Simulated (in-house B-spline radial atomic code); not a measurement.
Ionisation energies along the 9-electron series, configuration 1s2 2s2 2p1/2(2) 2p3/2(3), as differences of self-consistent energies. Dirac energy differences include first-order Breit, QED and recoil terms. NIST's values go from ground level to ground level; the uncertainty of those that are theory runs from under 0.1 % in few-electron ions to several per cent in heavy many-electron ones. Computed with an all-electron radial atomic-structure program (B-spline basis): Dirac-Hartree-Fock, jj configuration that fills j = l - 1/2 first, finite nuclei.

A number in brackets counts the electrons of a j subshell.

```tsv
ion	configuration after	ionisation energy (eV)	IE/(q+1)² (eV)	-ε less Coulomb ΔSCF (eV)	Breit and QED recoil part (eV)	tabulated value (eV)	computed minus tabulated (eV)
W65+	[He] 2s2 2p1/2(2) 2p3/2(2)	15943.3	3.6601	2.6039	-23.098	15896	47
Re66+	[He] 2s2 2p1/2(2) 2p3/2(2)	?	?	?	?	?	?
Os67+	[He] 2s2 2p1/2(2) 2p3/2(2)	16907.4	3.6564	2.6062	-25.199	16900	7
Ir68+	[He] 2s2 2p1/2(2) 2p3/2(2)	17400.5	3.6548	2.6072	-26.297	17390	11
Pt69+	[He] 2s2 2p1/2(2) 2p3/2(2)	17901.1	3.6533	2.6082	-27.426	17890	11
Au70+	[He] 2s2 2p1/2(2) 2p3/2(2)	18409.0	3.6519	2.6091	-28.587	18400	9
Hg71+	[He] 2s2 2p1/2(2) 2p3/2(2)	18924.4	3.6505	2.61	-29.78	18910	14
Tl72+	[He] 2s2 2p1/2(2) 2p3/2(2)	19447.2	3.6493	2.6107	-31.006	19440	7
Pb73+	[He] 2s2 2p1/2(2) 2p3/2(2)	?	?	?	?	?	?
Bi74+	[He] 2s2 2p1/2(2) 2p3/2(2)	20515.4	3.6472	2.6121	-33.56	20500	15
Po75+	[He] 2s2 2p1/2(2) 2p3/2(2)	21060.8	3.6463	2.6126	-34.887	21050	11
At76+	[He] 2s2 2p1/2(2) 2p3/2(2)	21613.7	3.6454	2.613	-36.25	21600	14
Rn77+	[He] 2s2 2p1/2(2) 2p3/2(2)	22174.1	3.6447	2.6134	-37.646	22160	14
Fr78+	[He] 2s2 2p1/2(2) 2p3/2(2)	?	?	?	?	?	?
Ra79+	[He] 2s2 2p1/2(2) 2p3/2(2)	23317.9	3.6434	2.6137	-40.548	23300	18
Ac80+	[He] 2s2 2p1/2(2) 2p3/2(2)	23901.2	3.6429	2.6137	-42.053	23890	11
Th81+	[He] 2s2 2p1/2(2) 2p3/2(2)	24492.2	3.6425	2.6136	-43.594	24480	12
```

Q: Fill in the row of Re66+.

A: ionisation energy (eV): 16421.7; IE/(q+1)² (eV): 3.6582; -ε less Coulomb ΔSCF (eV): 2.6051; Breit and QED recoil part (eV): -24.133; tabulated value (eV): 16410; computed minus tabulated (eV): 12.

Q: Fill in the row of Pb73+.

A: ionisation energy (eV): 19977.6; IE/(q+1)² (eV): 3.6482; -ε less Coulomb ΔSCF (eV): 2.6114; Breit and QED recoil part (eV): -32.266; tabulated value (eV): 19970; computed minus tabulated (eV): 8.

Q: Fill in the row of Fr78+.

A: ionisation energy (eV): 22742.2; IE/(q+1)² (eV): 3.644; -ε less Coulomb ΔSCF (eV): 2.6136; Breit and QED recoil part (eV): -39.079; tabulated value (eV): 22730; computed minus tabulated (eV): 12.

Time and hardware: 34 timed runs behind this took 0.12 to 0.41 s of wall time each (median 0.18 s), on one thread (processor not recorded).
